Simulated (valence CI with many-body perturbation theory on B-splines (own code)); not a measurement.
Results of a calculation; reference values are marked as such.
## Lr³⁹⁺: magnetic and hyperfine properties of the levels

Level of theory: relativistic CI+MBPT: four valence electrons over a frozen Dirac-Fock core [Kr] 4d10 4f14, a basis of 11 s, 11 p, 9 d, 7 f, 5 g, 2 h, 1 i functions for each j, with the one-electron correlation potential Σ1 (screened to all orders), the two-electron term Σ2, the three-electron term Σ3, Breit, model QED; selected single and double excitations, second order for the rest (own B-spline code, finite nucleus).

The last digits are not significant, and no measured levels were compared; by estimate large intervals hold to a few tenths of a per cent, small ones and those within an open d or f shell to about a per cent. The list stops below the first excitations out of the core.

A/g_I is the dipole constant over the nuclear g factor μ/I (μ in nuclear magnetons, uniformly magnetised nucleus), B/Q the quadrupole constant per barn. Both hold the static response of the core; the bare values leave it out. Large factors of s and p1/2 electrons are usually good to 5 to 10 %; those of open d and f shells near neutrality can be off by tens of per cent, and small factors of p3/2, d and f electrons come from cancelling terms and can be off by a factor of two or in sign, in half-filled shells by more. B is blank for J = 1/2, where it vanishes, and for nearly pure S terms. Energies count from the lowest level. Levels with J = 0 are left out.

Levels are named by their leading jj configuration (3d3/2^4 stands for four electrons in 3d with j = 3/2), which in mixed levels can hold well under half, so a name can repeat and another be missing.

```tsv
Level	E (eV)	g	A/g_I (MHz)	A/g_I bare	B/Q (MHz/b)	B/Q bare
(5s^2 5p1/2 5p3/2) J=1	148.45	1.498	-220000	-215000	64500	61600
(5s^2 5p1/2 5p3/2) J=2	151.58	1.170	327000	313000	119000	114000
(5s 5p1/2^2 5p3/2) J=2	239.34	1.528	801000	769000	122000	116000
(5s 5p1/2^2 5p3/2) J=1	249.78	1.117	-683000	-661000	76800	73400
```

Run time: the run behind this needed 3 min on one thread of Intel Xeon Platinum 8488C (Sapphire Rapids). The host was shared with other jobs.
